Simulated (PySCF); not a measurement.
Isomers of C8H14OSi.

All values: PBE0/pcSseg-1 (PySCF) at GFN2-xTB geometries, gas phase, one conformer each.

**Question.** Rank by LUMO energy, highest first.
A. `[CH2:1]=[C:2]([CH3:3])[C@@H:4]1[CH2:5][SiH2:6][C@@H:7]1[C:8]([CH3:9])=[O:10]` with C1–C2–C4–C5 -170°, Si6–C7–C8–C9 133°, C2–C4–C5–Si6 -142°, C4–C5–Si6–C7 14°, C5–Si6–C7–C8 100°, C2–C4–C7–Si6 145°
B. `[CH2:1]=[CH:2][CH2:3][C:4](=[O:5])/[CH:6]=[CH:7]/[SiH:8]([CH3:9])[CH3:10]` with C1–C2–C3–C4 -110°, C2–C3–C4–O5 -107°, C3–C4–C6–C7 -179°, C6–C7–Si8–C9 131°
C. `[CH2:1]=[CH:2][CH2:3][C:4]1=[CH:5][C@H:6]([CH3:7])[SiH2:8][CH2:9][O:10]1` with C1–C2–C3–C4 119°, C2–C3–C4–C5 -109°, C4–C5–C6–C7 140°, C5–C6–Si8–C9 -36°, C6–Si8–C9–O10 54°, Si8–C9–O10–C4 -48°
D. `[CH3:1][C:2](=[O:3])[C@@H:4]1[CH2:5][C@@:6]1([SiH3:7])[CH:8]1[CH2:9][CH2:10]1` with C1–C2–C4–C5 -128°, C5–C6–C8–C9 123°
E. `[CH3:1][C:2]#[C:3][SiH2:4][O:5][CH2:6]/[CH:7]=[CH:8]/[CH2:9][CH3:10]` with C3–Si4–O5–C6 -57°, Si4–O5–C6–C7 179°, O5–C6–C7–C8 125°, C7–C8–C9–C10 118°
F. `[CH3:1][C:2](=[O:3])[C:4]#[C:5][CH2:6][CH2:7][SiH:8]([CH3:9])[CH3:10]` with C5–C6–C7–Si8 180°, C6–C7–Si8–C9 -64°

**Answer.** C (0.31 eV), E (-0.12 eV), A (-0.44 eV), D (-0.92 eV), F (-1.31 eV), B (-1.87 eV).

**Question.** Rank by HOMO–LUMO gap, highest first.
A. `[CH2:1]=[C:2]([CH:3]=[O:4])[SiH2:5][CH:6]1[CH2:7][CH2:8][CH2:9][CH2:10]1` with C1–C2–C3–O4 177°, C1–C2–Si5–C6 4°, C2–Si5–C6–C7 -173°, Si5–C6–C7–C8 -167°, C6–C7–C8–C9 31°, C7–C8–C9–C10 -7°, C8–C9–C10–C6 -19°
B. `[CH2:1]=[CH:2][CH2:3][C:4](=[O:5])/[CH:6]=[CH:7]/[SiH:8]([CH3:9])[CH3:10]` with C1–C2–C3–C4 -110°, C2–C3–C4–O5 -107°, C3–C4–C6–C7 -179°, C6–C7–Si8–C9 131°
C. `[CH3:1][C:2](=[O:3])[C:4]#[C:5][CH2:6][CH2:7][SiH:8]([CH3:9])[CH3:10]` with C5–C6–C7–Si8 180°, C6–C7–Si8–C9 -64°
D. `[CH3:1][C:2](=[O:3])[C@@H:4]1[CH2:5][C@@:6]1([SiH3:7])[CH:8]1[CH2:9][CH2:10]1` with C1–C2–C4–C5 -128°, C5–C6–C8–C9 123°
E. `[CH3:1][C:2]#[C:3][SiH2:4][O:5][CH2:6]/[CH:7]=[CH:8]/[CH2:9][CH3:10]` with C3–Si4–O5–C6 -57°, Si4–O5–C6–C7 179°, O5–C6–C7–C8 125°, C7–C8–C9–C10 118°
F. `[CH:1]#[C:2][Si@:3]1([CH3:4])[CH2:5][C@@H:6]([CH2:7][O:8][CH3:9])[CH2:10]1` with C5–C6–C7–O8 55°, C6–C7–O8–C9 180°, C2–Si3–C5–C6 -119°, Si3–C5–C6–C7 -107°, C5–C6–C10–Si3 -11°, C2–Si3–C10–C6 119°

**Answer.** F (7.55 eV), E (7.10 eV), D (6.56 eV), C (6.17 eV), A (5.62 eV), B (5.21 eV).

**Question.** Rank by the lowest Hirshfeld charge on any atom, lowest value first.
A. `[CH:1]#[C:2][Si@:3]1([CH3:4])[CH2:5][C@H:6]([O:7][CH2:8][CH3:9])[CH2:10]1` with C5–C6–O7–C8 175°, C6–O7–C8–C9 -174°, C2–Si3–C5–C6 -120°, Si3–C5–C6–O7 133°, C5–C6–C10–Si3 -11°, C2–Si3–C10–C6 121°
B. `[CH2:1]=[C:2]([CH3:3])[C@@H:4]1[CH2:5][SiH2:6][C@@H:7]1[C:8]([CH3:9])=[O:10]` with C1–C2–C4–C5 -170°, Si6–C7–C8–C9 133°, C2–C4–C5–Si6 -142°, C4–C5–Si6–C7 14°, C5–Si6–C7–C8 100°, C2–C4–C7–Si6 145°
C. `[CH3:1][C:2](=[O:3])[C:4]#[C:5][CH2:6][CH2:7][SiH:8]([CH3:9])[CH3:10]` with C5–C6–C7–Si8 180°, C6–C7–Si8–C9 -64°
D. `[SiH3:1][O:2]/[C:3]1=[CH:4]/[CH2:5][CH2:6]/[CH:7]=[CH:8]\[CH2:9][CH2:10]1` with Si1–O2–C3–C4 1°, C3–C4–C5–C6 73°, C4–C5–C6–C7 -103°, C5–C6–C7–C8 73°, C7–C8–C9–C10 -73°
E. `CC(C)(C)c1coc([SiH3])c1`
F. `[CH2:1]=[C:2]([CH3:3])[C@@H:4]1[CH2:5][C@@H:6]([CH:7]=[O:8])[CH2:9][SiH2:10]1` with C1–C2–C4–C5 6°, C5–C6–C7–O8 88°, C2–C4–C5–C6 -162°, C4–C5–C6–C7 -64°, C5–C6–C9–Si10 -42°, C6–C9–Si10–C4 19°

**Answer.** C (-0.234 e), B (-0.222 e), A (-0.208 e), D (-0.196 e), F (-0.184 e), E (-0.119 e).

All values together:

```json
{"SMILES": "C=C(C)[C@@H]1C[SiH2][C@@H]1C(C)=O", "μ (D)": "2.10", "HOMO (eV)": "-6.97", "LUMO (eV)": "-0.44", "lowest IAO charge (e)": "-0.538 (C)", "highest IAO charge (e)": "+0.757 (Si)", "lowest Hirshfeld charge (e)": "-0.222 (O)", "highest Hirshfeld charge (e)": "+0.352 (Si)"}
{"SMILES": "C=C(C=O)[SiH2]C1CCCC1", "μ (D)": "3.42", "HOMO (eV)": "-7.56", "LUMO (eV)": "-1.94", "lowest IAO charge (e)": "-0.391 (O)", "highest IAO charge (e)": "+0.746 (Si)", "lowest Hirshfeld charge (e)": "-0.209 (O)", "highest Hirshfeld charge (e)": "+0.321 (Si)"}
{"SMILES": "CC(C)(C)c1coc([SiH3])c1", "μ (D)": "1.26", "HOMO (eV)": "-6.54", "LUMO (eV)": "-0.09", "lowest IAO charge (e)": "-0.416 (C)", "highest IAO charge (e)": "+0.617 (Si)", "lowest Hirshfeld charge (e)": "-0.119 (C)", "highest Hirshfeld charge (e)": "+0.310 (Si)"}
{"SMILES": "C#C[Si@]1(C)C[C@H](OCC)C1", "μ (D)": "1.32", "HOMO (eV)": "-7.08", "LUMO (eV)": "-0.04", "lowest IAO charge (e)": "-0.716 (C)", "highest IAO charge (e)": "+1.047 (Si)", "lowest Hirshfeld charge (e)": "-0.208 (C)", "highest Hirshfeld charge (e)": "+0.420 (Si)"}
{"SMILES": "C=CCC(=O)/C=C/[SiH](C)C", "μ (D)": "2.49", "HOMO (eV)": "-7.07", "LUMO (eV)": "-1.87", "lowest IAO charge (e)": "-0.719 (C)", "highest IAO charge (e)": "+0.928 (Si)", "lowest Hirshfeld charge (e)": "-0.234 (O)", "highest Hirshfeld charge (e)": "+0.384 (Si)"}
{"SMILES": "C#C[Si@]1(C)C[C@@H](COC)C1", "μ (D)": "1.58", "HOMO (eV)": "-7.34", "LUMO (eV)": "0.22", "lowest IAO charge (e)": "-0.713 (C)", "highest IAO charge (e)": "+1.055 (Si)", "lowest Hirshfeld charge (e)": "-0.210 (C)", "highest Hirshfeld charge (e)": "+0.415 (Si)"}
{"SMILES": "[SiH3]O/C1=C/CC/C=C\\CC1", "μ (D)": "0.42", "HOMO (eV)": "-6.33", "LUMO (eV)": "0.25", "lowest IAO charge (e)": "-0.595 (O)", "highest IAO charge (e)": "+0.867 (Si)", "lowest Hirshfeld charge (e)": "-0.196 (O)", "highest Hirshfeld charge (e)": "+0.384 (Si)"}
{"SMILES": "CC(=O)C#CCC[SiH](C)C", "μ (D)": "3.71", "HOMO (eV)": "-7.48", "LUMO (eV)": "-1.31", "lowest IAO charge (e)": "-0.720 (C)", "highest IAO charge (e)": "+0.924 (Si)", "lowest Hirshfeld charge (e)": "-0.234 (O)", "highest Hirshfeld charge (e)": "+0.385 (Si)"}
{"SMILES": "C=CCC1=C[C@H](C)[SiH2]CO1", "μ (D)": "1.14", "HOMO (eV)": "-6.19", "LUMO (eV)": "0.31", "lowest IAO charge (e)": "-0.408 (C)", "highest IAO charge (e)": "+0.733 (Si)", "lowest Hirshfeld charge (e)": "-0.119 (C)", "highest Hirshfeld charge (e)": "+0.335 (Si)"}
{"SMILES": "CC(=O)[C@@H]1C[C@@]1([SiH3])C1CC1", "μ (D)": "3.65", "HOMO (eV)": "-7.48", "LUMO (eV)": "-0.92", "lowest IAO charge (e)": "-0.471 (C)", "highest IAO charge (e)": "+0.629 (Si)", "lowest Hirshfeld charge (e)": "-0.180 (O)", "highest Hirshfeld charge (e)": "+0.270 (Si)"}
{"SMILES": "CC#C[SiH2]OC/C=C/CC", "μ (D)": "2.05", "HOMO (eV)": "-7.22", "LUMO (eV)": "-0.12", "lowest IAO charge (e)": "-0.640 (O)", "highest IAO charge (e)": "+1.021 (Si)", "lowest Hirshfeld charge (e)": "-0.223 (O)", "highest Hirshfeld charge (e)": "+0.404 (Si)"}
{"SMILES": "C=C(C)[C@@H]1C[C@@H](C=O)C[SiH2]1", "μ (D)": "2.08", "HOMO (eV)": "-6.83", "LUMO (eV)": "-0.91", "lowest IAO charge (e)": "-0.538 (C)", "highest IAO charge (e)": "+0.737 (Si)", "lowest Hirshfeld charge (e)": "-0.184 (O)", "highest Hirshfeld charge (e)": "+0.324 (Si)"}
```

Conformers: `[CH2:1]=[C:2]([CH3:3])[C@@H:4]1[CH2:5][SiH2:6][C@@H:7]1[C:8]([CH3:9])=[O:10]` with C1–C2–C4–C5 -170°, Si6–C7–C8–C9 133°, C2–C4–C5–Si6 -142°, C4–C5–Si6–C7 14°, C5–Si6–C7–C8 100°, C2–C4–C7–Si6 145°; `[CH2:1]=[C:2]([CH:3]=[O:4])[SiH2:5][CH:6]1[CH2:7][CH2:8][CH2:9][CH2:10]1` with C1–C2–C3–O4 177°, C1–C2–Si5–C6 4°, C2–Si5–C6–C7 -173°, Si5–C6–C7–C8 -167°, C6–C7–C8–C9 31°, C7–C8–C9–C10 -7°, C8–C9–C10–C6 -19°; `[CH:1]#[C:2][Si@:3]1([CH3:4])[CH2:5][C@H:6]([O:7][CH2:8][CH3:9])[CH2:10]1` with C5–C6–O7–C8 175°, C6–O7–C8–C9 -174°, C2–Si3–C5–C6 -120°, Si3–C5–C6–O7 133°, C5–C6–C10–Si3 -11°, C2–Si3–C10–C6 121°; `[CH2:1]=[CH:2][CH2:3][C:4](=[O:5])/[CH:6]=[CH:7]/[SiH:8]([CH3:9])[CH3:10]` with C1–C2–C3–C4 -110°, C2–C3–C4–O5 -107°, C3–C4–C6–C7 -179°, C6–C7–Si8–C9 131°; `[CH:1]#[C:2][Si@:3]1([CH3:4])[CH2:5][C@@H:6]([CH2:7][O:8][CH3:9])[CH2:10]1` with C5–C6–C7–O8 55°, C6–C7–O8–C9 180°, C2–Si3–C5–C6 -119°, Si3–C5–C6–C7 -107°, C5–C6–C10–Si3 -11°, C2–Si3–C10–C6 119°; `[SiH3:1][O:2]/[C:3]1=[CH:4]/[CH2:5][CH2:6]/[CH:7]=[CH:8]\[CH2:9][CH2:10]1` with Si1–O2–C3–C4 1°, C3–C4–C5–C6 73°, C4–C5–C6–C7 -103°, C5–C6–C7–C8 73°, C7–C8–C9–C10 -73°; `[CH3:1][C:2](=[O:3])[C:4]#[C:5][CH2:6][CH2:7][SiH:8]([CH3:9])[CH3:10]` with C5–C6–C7–Si8 180°, C6–C7–Si8–C9 -64°; `[CH2:1]=[CH:2][CH2:3][C:4]1=[CH:5][C@H:6]([CH3:7])[SiH2:8][CH2:9][O:10]1` with C1–C2–C3–C4 119°, C2–C3–C4–C5 -109°, C4–C5–C6–C7 140°, C5–C6–Si8–C9 -36°, C6–Si8–C9–O10 54°, Si8–C9–O10–C4 -48°; `[CH3:1][C:2](=[O:3])[C@@H:4]1[CH2:5][C@@:6]1([SiH3:7])[CH:8]1[CH2:9][CH2:10]1` with C1–C2–C4–C5 -128°, C5–C6–C8–C9 123°; `[CH3:1][C:2]#[C:3][SiH2:4][O:5][CH2:6]/[CH:7]=[CH:8]/[CH2:9][CH3:10]` with C3–Si4–O5–C6 -57°, Si4–O5–C6–C7 179°, O5–C6–C7–C8 125°, C7–C8–C9–C10 118°; `[CH2:1]=[C:2]([CH3:3])[C@@H:4]1[CH2:5][C@@H:6]([CH:7]=[O:8])[CH2:9][SiH2:10]1` with C1–C2–C4–C5 6°, C5–C6–C7–O8 88°, C2–C4–C5–C6 -162°, C4–C5–C6–C7 -64°, C5–C6–C9–Si10 -42°, C6–C9–Si10–C4 19°.

Cost: 12 timed runs behind this (PBE0/pcSseg-1 NMR shielding; inputs of 24 atoms) took 59 s to 4.1 min of wall time each (median 2.1 min), on one thread of various Arm Neoverse and Intel Xeon processors (where recorded). Some hosts were shared with other jobs.
